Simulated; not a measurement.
Neutral osmium, configuration [Xe] 4f14 5d6 6s2.

Calculated with a radial shooting solver on a logarithmic mesh with Libxc functionals: Dirac Kohn-Sham, PBE, spin-unpolarised, spherical densities, finite nucleus; open shells fill j = l - 1/2 first; Fermi nuclear charge, rms radius 5.4126 fm.

Energy parts (hartree):
total: -17278.6729
kinetic: 19603.2100
electron-nucleus: -43287.0025
Hartree: 6745.9411
exchange-correlation: -340.8216

Orbitals (lengths in bohr, moments of r in powers of bohr; <r^-3> diverges for s and p1/2; r(max) is where P^2 peaks):
| orbital | occ. | eigenvalue (hartree) | <r> | <r^-3> | r(max) | <r^2> |
|---|---|---|---|---|---|---|
| 1s1/2 | 2 | -2709.708 | 0.01774 | - | 0.01103 | 0.0004336 |
| 2s1/2 | 2 | -471.5915 | 0.07427 | - | 0.06360 | 0.006586 |
| 2p1/2 | 2 | -451.6113 | 0.06130 | - | 0.04710 | 0.004685 |
| 2p3/2 | 4 | -395.3431 | 0.06950 | 17910 | 0.05415 | 0.005880 |
| 3s1/2 | 2 | -109.7268 | 0.1934 | - | 0.1790 | 0.04290 |
| 3p1/2 | 2 | -100.7653 | 0.1835 | - | 0.1674 | 0.03926 |
| 3p3/2 | 4 | -88.49493 | 0.1986 | 4098 | 0.1818 | 0.04577 |
| 3d3/2 | 4 | -73.44736 | 0.1734 | 711.4 | 0.1421 | 0.03533 |
| 3d5/2 | 6 | -70.78932 | 0.1781 | 599.1 | 0.1461 | 0.03711 |
| 4s1/2 | 2 | -23.14215 | 0.4318 | - | 0.4053 | 0.2107 |
| 4p1/2 | 2 | -19.37704 | 0.4357 | - | 0.4044 | 0.2163 |
| 4p3/2 | 4 | -16.49507 | 0.4693 | 963.8 | 0.4344 | 0.2505 |
| 4d3/2 | 4 | -10.30897 | 0.4825 | 148.0 | 0.4295 | 0.2697 |
| 4d5/2 | 6 | -9.77512 | 0.4938 | 121.9 | 0.4389 | 0.2823 |
| 5s1/2 | 2 | -3.34197 | 1.007 | - | 0.9148 | 1.140 |
| 5p1/2 | 2 | -2.18196 | 1.101 | - | 0.9748 | 1.372 |
| 4f5/2 | 6 | -1.94791 | 0.5526 | 23.60 | 0.4033 | 0.3768 |
| 4f7/2 | 8 | -1.84483 | 0.5608 | 22.46 | 0.4081 | 0.3884 |
| 5p3/2 | 4 | -1.73342 | 1.202 | 147.0 | 1.057 | 1.639 |
| 5d3/2 | 4 | -0.24662 | 1.779 | 11.01 | 1.335 | 3.827 |
| 6s1/2 | 2 | -0.22372 | 2.993 | - | 2.484 | 10.27 |
| 5d5/2 | 2 | -0.20857 | 1.865 | 8.614 | 1.379 | 4.233 |
| 6p1/2 | 0 | -0.06103 | 4.275 | - | 3.258 | 21.66 |
| 6p3/2 | 0 | -0.04117 | 4.910 | 6.048 | 3.711 | 28.67 |

The highest occupied level is 5d5/2 at -5.675 eV. Summed over all electrons, <r^2> = 66.64 bohr^2, which gives a Langevin (diamagnetic) susceptibility term of -52.8 x 10^-6 cm^3/mol. The electron density at the nucleus is 1.675e+06 e/bohr^3.

The run behind this took 0.16 s (wall time) on one thread (processor not recorded).
